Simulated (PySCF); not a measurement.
## Calculated NMR data

Level of theory: coordinates at the GFN2-xTB level, shieldings: GIAO PBE0/pcSseg-1, in PySCF (non-relativistic, isolated molecule, rapidly exchanging positions averaged, one computed conformer).

Scale: TMS for $^{1}$H, $^{13}$C (reference shieldings calculated alike). Splittings of carbon signals by F and P are missing where no couplings were computed. Where no couplings were computed, multiplicities follow the n + 1 count of equivalent neighbours, and m marks all less simple cases (inequivalent or close neighbours, rings, F or P nearby). Shifts are as computed. Against solution values, carbons near 30 ppm lie about +3 ppm off and those near 130 ppm about +5 ppm. Of 1211 compounds with measured shifts, 218 miss one by over three times the rms of a fit or turn the order of signals round; such compounds aren't used in these exercises. OH and NH positions are gas-phase values without hydrogen bonding to other molecules.

**1.** SMILES C=CP1CCCCC1, C7H13P. $^{1}$H NMR (500 MHz, computed): δ 6.73 (m, 1H), 6.09 (m, 1H), 5.74 (m, 1H), 1.75 (m, 4H), 1.71 (m, 4H), 1.42 (m, 2H). $^{13}$C{$^{1}$H} NMR (computed): δ 154.1, 133.6, 34.3, 32.3, 28.7.

**2.** SMILES C[Si@@]([SiH3])(P)O[SiH2]O, CH11O2PSi3. $^{1}$H NMR (500 MHz, computed): δ 5.04 (d, 1H), 4.70 (d, 1H), 3.54 (m, 3H), 2.10 (br s, 1H), 1.32 (m, 2H), 0.55 (m, 3H). $^{13}$C{$^{1}$H} NMR (computed): δ 8.1.

Of two timed runs behind this (PBE0/pcSseg-1 NMR shielding; inputs of 18 to 21 atoms), the shorter needed 45 s of wall time and the longer 76 s, on one thread of Arm Neoverse N1 or Arm Neoverse V1. The hosts were shared, so the times are rough.
